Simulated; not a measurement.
Ra II, 87 electrons, occupied as [Rn] 6d1 (not the ground configuration). Calculated with a radial shooting solver on a logarithmic mesh with Libxc functionals: scalar-relativistic Kohn-Sham, SOGGA, spin-polarised, spherical densities, point nucleus; open shells are filled with parallel spins first (spin-orbit coupling, left out, can overturn this in heavy ions).

Radial electron density D(r) = 4 pi r^2 rho(r):

r (bohr)   D(r) (e/bohr)   spin D(r)
0.0006673          10.10  -0.0000147
0.000919           15.77  -0.0000228
0.001266           24.19  -0.0000346
0.001743           36.24  -0.0000513
0.0024             52.57  -0.0000735
0.003305           72.95   -0.000101
0.004552           95.31   -0.000133
0.006268           114.9   -0.000170
0.008701           125.1   -0.000229
0.01198            121.5   -0.000354
0.0165             111.8   -0.000617
0.02273            115.8   -0.000961
0.0313             144.7   -0.000767
0.0431             170.1     0.00143
0.05935            154.2     0.00624
0.08174            134.5     0.00954
0.1126             158.2     0.00521
0.155              143.7   -0.000611
0.2135             97.18     0.00619
0.294              112.4      0.0156
0.4048             88.41     0.00289
0.5575             42.37     0.00757
0.7678             32.16      0.0507
1.057              18.63     0.00839
1.468              9.020    -0.00687
2.021              5.486       0.191
2.784              2.159       0.346
3.833             0.5199       0.259
5.279             0.1184       0.106
7.27             0.02192      0.0218
10.01           0.001640     0.00164

D(r) has 4 maxima, at r = 0.00935, 0.0452, 0.126, 0.313 bohr, and minima at 0.0185, 0.0798, 0.224 bohr, inside which lie 1.85, 10.90, 30.09 electrons.

Cost: the calculation behind this took 0.5 s (wall time) on one thread of Arm Neoverse N1. The host was shared, so the time is rough.
